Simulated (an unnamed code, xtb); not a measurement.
**Relative energy of two structures of C3HFK**

Structure X is a doublet given by its coordinates and structure Y is `FC=C=[C][K]`, a doublet. Both are isolated molecules in the gas phase, relaxed with r2SCAN-D4/def2-SVP.

X (Å):

```xyz
6

C    -1.5451    0.1372    1.3051
C    -1.4746   -0.8477    0.3430
C    -1.2750   -1.6804   -0.5569
F    -2.8508    0.0287    2.0117
K    -1.7726    1.9488    3.1385
H    -1.1047   -2.4002   -1.3340
```

Close contacts (Å): C1–C2 1.38, C1–F4 1.49, C1–K5 2.59, C2–C3 1.24, F4–K5 2.47, C3–H6 1.07.

Y (Å):

```yaml
atoms:
  - { symbol: C, position_ang: [-1.1129, 2.0042, 0.4150] }
  - { symbol: C, position_ang: [0.0224, 2.3631, -0.0166] }
  - { symbol: C, position_ang: [1.2485, 2.7731, -0.4533] }
  - { symbol: F, position_ang: [1.8104, 2.2536, -1.5794] }
  - { symbol: K, position_ang: [-3.4542, 1.1112, 1.1077] }
  - { symbol: H, position_ang: [1.8921, 3.5229, 0.0169] }
```

Runs give these differences E(Y) − E(X): GFN2-xTB −6.2 kcal/mol; HF/STO-3G −21.1 kcal/mol (at GFN2-xTB geometries); r2SCAN-D4/def2-SVP//GFN2-xTB −14.0 kcal/mol.

Q: Estimate E(Y) − E(X) at the level CCSD(T)/def2-SVP.

A: Calculated at CCSD(T)/def2-SVP: E(Y) − E(X) = −11.3 kcal/mol, so structure Y lies lower.

Level by level:

```csv
level,geometry,E(Y) − E(X) (kcal/mol),departure from the last row (kcal/mol),"job, with rough time for the two"
GFN2-xTB,GFN2-xTB,−6.2,+5.2,optimisation
HF/STO-3G,GFN2-xTB,−21.1,−9.8,"single point, 0.72 s"
r2SCAN-D4/def2-SVP//GFN2-xTB,GFN2-xTB,−14.0,−2.6,"single point, 4.9 s"
r2SCAN-D4/def2-SVP,r2SCAN-D4/def2-SVP,−10.7,+0.6,"optimisation, 1.7 min"
HF/def2-SVP,r2SCAN-D4/def2-SVP,−15.0,−3.7,part of the CCSD(T) run
MP2/def2-SVP,r2SCAN-D4/def2-SVP,−11.8,−0.5,part of the CCSD(T) run
CCSD(T)/def2-SVP,r2SCAN-D4/def2-SVP,−11.3,,"single point, 41 s"
```

The levels shown agree on the order. The largest departure from CCSD(T)/def2-SVP is that of HF/STO-3G, 9.8 kcal/mol.

With harmonic frequencies from r2SCAN-D4/def2-SVP (ideal gas, rigid rotor, one conformer each, 298.15 K, 1 atm): on the last row, ΔE + ΔZPE = −10.1 kcal/mol. A mode under 50 cm⁻¹ makes harmonic enthalpies and free energies unreliable, so none is given.

Open shells are spin-unrestricted, with notable spin contamination under HF/STO-3G, HF/def2-SVP, MP2/def2-SVP, CCSD(T)/def2-SVP. The correlated steps freeze 9 core orbitals; the last core shell of K is correlated, in a basis made for valence electrons. Run with the unnamed code, xtb 6.7.1; the last row on 2 threads of Intel(R) Xeon(R) Processor @ 2.70GHz on a shared host.
